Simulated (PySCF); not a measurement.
Precursor series Mo Cl-NH2. Isolated molecules, 0 K electronic values unless said otherwise. One relaxed conformer stands for each flexible species; it need not be the lowest.

The HOMO from two functionals at the same geometries (TPSS-D3(BJ)/def2-SVP), both in PySCF: PBE-D3(BJ)/def2-TZVP and B3LYP-D3(BJ)/def2-TZVP. B3LYP has the VWN-RPA correlation part, as in Gaussian. 

```tsv
species	PBE-D3(BJ)/def2-TZVP (eV)
0 of 6 Cl replaced by NH2	-7.84
1 of 6 Cl replaced by NH2 ([Mo(Cl)5(NH2)])	-7.08
2 of 6 Cl replaced by NH2	-6.72
3 of 6 Cl replaced by NH2 ([Mo(Cl)3(NH2)3])	-6.67
4 of 6 Cl replaced by NH2 ([Mo(Cl)2(NH2)4])	-5.71
5 of 6 Cl replaced by NH2 ([Mo(Cl)(NH2)5])	-5.29
6 of 6 Cl replaced by NH2	-4.91
```

Question: What does B3LYP-D3(BJ)/def2-TZVP give for each?

Answer: 
- 0 of 6 Cl replaced by NH2: -8.91
- 1 of 6 Cl replaced by NH2 ([Mo(Cl)5(NH2)]): -8.18
- 2 of 6 Cl replaced by NH2: -7.79
- 3 of 6 Cl replaced by NH2 ([Mo(Cl)3(NH2)3]): -7.71
- 4 of 6 Cl replaced by NH2 ([Mo(Cl)2(NH2)4]): -6.75
- 5 of 6 Cl replaced by NH2 ([Mo(Cl)(NH2)5]): -6.33
- 6 of 6 Cl replaced by NH2: -5.94
Over these rows, drawn at random from the members with no instability flagged (it was tested for open shells, ions and some series alone), PBE minus B3LYP-D3(BJ): mean +1.06 eV, from +1.03 eV to +1.09 eV.
